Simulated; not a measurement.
Reactions of ClH3NOSTa, SMILES `[NH2][Ta]([OH])(=[S])[Cl]`.

Gas-phase electronic energies from the program, PBE0-D4/def2-TZVP geometries. CBS: MP2 limit from def2 TZ/QZ plus the TZ coupled-cluster correction, frozen cores. This one scheme is used for every species. Functionals use def2-TZVPP. B3LYP here is the variant with VWN-RPA as its local correlation; programs differ in this. Elements past krypton have def2 core potentials. For Ta outer-core shells are correlated without core-valence functions, which leaves a few kJ/mol of doubt a bond. Each species was taken in one conformer, which may not be the lowest.

```json
{"reaction": "`[NH2][Ta]([OH])(=[S])[Cl]` + NH₃ → `[NH2][Ta]([NH2])(=[S])[Cl]` + H₂O", "CCSD/CBS(def2) (kJ/mol)": "46", "CCSD(T)/def2-SVP (kJ/mol)": "53", "B3LYP-D4 (kJ/mol)": "52", "r2SCAN-D4 (kJ/mol)": "54"}
{"reaction": "`[NH2][Ta]([OH])(=[S])[Cl]` + NH₃ → `[NH2][Ta]([NH2])([OH])=[S]` + HCl", "CCSD/CBS(def2) (kJ/mol)": "79", "CCSD(T)/def2-SVP (kJ/mol)": "78", "B3LYP-D4 (kJ/mol)": "82", "r2SCAN-D4 (kJ/mol)": "86"}
{"reaction": "`[NH2][Ta]([OH])(=[S])[Cl]` + HCl → `[NH2][Ta](=[S])([Cl])[Cl]` + H₂O", "CCSD/CBS(def2) (kJ/mol)": "-22", "CCSD(T)/def2-SVP (kJ/mol)": "-12", "B3LYP-D4 (kJ/mol)": "-19", "r2SCAN-D4 (kJ/mol)": "-20"}
{"reaction": "`[NH2][Ta]([OH])(=[S])[Cl]` + H₂O → `[NH2][Ta]([OH])([OH])=[S]` + HCl", "CCSD/CBS(def2) (kJ/mol)": "29", "CCSD(T)/def2-SVP (kJ/mol)": "21", "B3LYP-D4 (kJ/mol)": "27", "r2SCAN-D4 (kJ/mol)": "28"}
{"reaction": "`[NH2][Ta]([OH])(=[S])[Cl]` + CH₄ → `[CH3][Ta]([NH2])(=[S])[Cl]` + H₂O", "CCSD/CBS(def2) (kJ/mol)": "150", "CCSD(T)/def2-SVP (kJ/mol)": "170", "B3LYP-D4 (kJ/mol)": "164", "r2SCAN-D4 (kJ/mol)": "163"}
{"reaction": "`[NH2][Ta]([OH])(=[S])[Cl]` + HCl → `[OH][Ta](=[S])([Cl])[Cl]` + NH₃", "CCSD/CBS(def2) (kJ/mol)": "-58", "CCSD(T)/def2-SVP (kJ/mol)": "-53", "B3LYP-D4 (kJ/mol)": "-61", "r2SCAN-D4 (kJ/mol)": "-65"}
```

Give the CCSD(T)/CBS values in the same order. (Estimate.)

Computed: 45, 81, -25, 32, 150, -61 kJ/mol.

Largest T1 diagnostic: 0.020, for `[NH2][Ta]([OH])([OH])=[S]`.

Wall times of runs on species here (2 to 10 atoms): PBE0-D4/def2-TZVPP single point (11 runs), 0.2 to 22 s each on 2 to 4 threads, plus one NVIDIA H100 GPU for one of the runs; PBE0-D4/def2-TZVP vibrational analysis (11 runs), 0.8 s to 3.3 min each on 2 to 4 threads, plus one NVIDIA H100 GPU for 3 of the runs. They ran on various AMD EPYC and Arm Neoverse processors (where recorded). Some hosts and some GPUs were shared, and the program was a development build.
